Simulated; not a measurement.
Values are calculated unless marked as measured or tabulated.
Species: the iodine ion I2+. Configuration: [Kr] 4d10 5s2 5p2.5 6p0.5 (fractional occupations, a model configuration). Level of theory: Dirac Kohn-Sham, SOGGA, spin-unpolarised, spherical densities, finite nucleus; open shells are shared between the two j in proportion to 2j + 1; Fermi nuclear charge, rms radius 4.75 fm (a radial shooting solver on a logarithmic mesh with Libxc functionals).

Spin-orbit splittings of the eigenvalues, e(l+1/2) - e(l-1/2), with zeta = 2 splitting/(2l+1) and mean radii in bohr:

\begin{tabular}{lrrrrr}
shell & occ. & splitting (eV) & zeta (eV) & <r> j=l-1/2 & <r> j=l+1/2 \\ \hline
2p & 6 & 298.5 & 199.0 & 0.09849 & 0.1042 \\
3p & 6 & 56.17 & 37.45 & 0.3041 & 0.3157 \\
3d & 10 & 11.82 & 4.727 & 0.2865 & 0.2902 \\
4p & 6 & 10.98 & 7.320 & 0.7724 & 0.8006 \\
4d & 10 & 1.726 & 0.6905 & 0.9113 & 0.9225 \\
5p & 2.5 & 1.368 & 0.9118 & 2.114 & 2.190 \\
6p & 0.5 & 0.2527 & 0.1685 & 5.086 & 5.214 \\
\end{tabular}

Cost: the run behind this took 0.14 s (wall time) on one thread (processor not recorded).
